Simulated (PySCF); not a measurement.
[Er(C6H6)H2]+ at several levels of theory

Computed with PySCF 2.14.0 (density fitting, no spin-orbit coupling) at the geometry relaxed with B3LYP:

```xyz
15
[Er(C6H6)H2]+ (singlet in the valence; each metal's 4f electrons, 11 of them, lie in its core potential, out of spins and levels)
Er    0.0000    0.3350   -0.7722
C     1.2191    0.7446    1.7645
C     0.0000    1.4410    1.8592
C    -1.2191    0.7446    1.7645
C    -1.2199   -0.6561    1.6062
C     0.0000   -1.3519    1.5368
C     1.2199   -0.6561    1.6062
H     2.1669    1.2843    1.8361
H     0.0000    2.5242    2.0116
H    -2.1669    1.2843    1.8361
H    -2.1643   -1.1995    1.5421
H     0.0000   -2.4367    1.4067
H     2.1643   -1.1995    1.5421
H     1.5528   -0.6840   -1.2894
H    -1.5528   -0.6840   -1.2894
```

```csv
level,basis,state,HOMO (eV),gap (eV),charge on Er1 (e),population of f-type functions on Er1 (polarisation alone where 4f lies in the core),dipole about the centre of mass (D),largest force component (eV/Å)
B3LYP,"Er lcecp-1-SVP with ECP57, C def2-SVP, H def2-SVP",singlet,-11.03,4.22,0.79,0.02,4.72,0.01
B3LYP,"Er lcecp-1-TZVP with ECP57, C def2-TZVP, H def2-TZVP",singlet,-11.01,4.25,1.01,0.02,4.82,0.36
```

In the lcecp rows the 4f levels are missing from HOMO and gap, and the state counts the valence alone.

Charges are Mulliken's, which hang on the basis. The relaxation used the grid (50, 194), these runs (75, 302) or, all-electron (x2c bases, spin-free X2C Hamiltonian), (99, 590).

(1) Order these levels, in the first row's basis, by the HOMO–LUMO gap they give here, smallest first.
A. wB97X
B. TPSSh
C. M06-L
D. TPSS

(2) And their other results?

An lcecp potential fixes the number of 4f electrons, so in runs with it no electron can move into or out of that shell.

Answers

(1) D (2.95 eV), C (3.18 eV), B (3.70 eV), A (8.95 eV).

(2) 
```
level    state  HOMO (eV)  gap (eV)  charge on Er1 (e)  population of f-type functions on Er1 (polarisation alone where 4f lies in the core)  dipole about the centre of mass (D)  largest force component (eV/Å)
TPSSh  singlet     -10.67      3.70               0.92                                                                                  0.02                                 4.76                            0.24
wB97X  singlet     -13.55      8.95               0.87                                                                                  0.02                                 5.04                            0.50
M06-L  singlet     -10.35      3.18               1.10                                                                                  0.01                                 4.52                            0.21
 TPSS  singlet     -10.24      2.95               0.88                                                                                  0.02                                 4.66                            0.26
```

Cost: 6 timed runs behind this (inputs of 15 atoms) took 12 to 44 s of wall time each (median 15 s), on 4 threads of Arm Neoverse V1. The hosts were shared, so the times are rough.
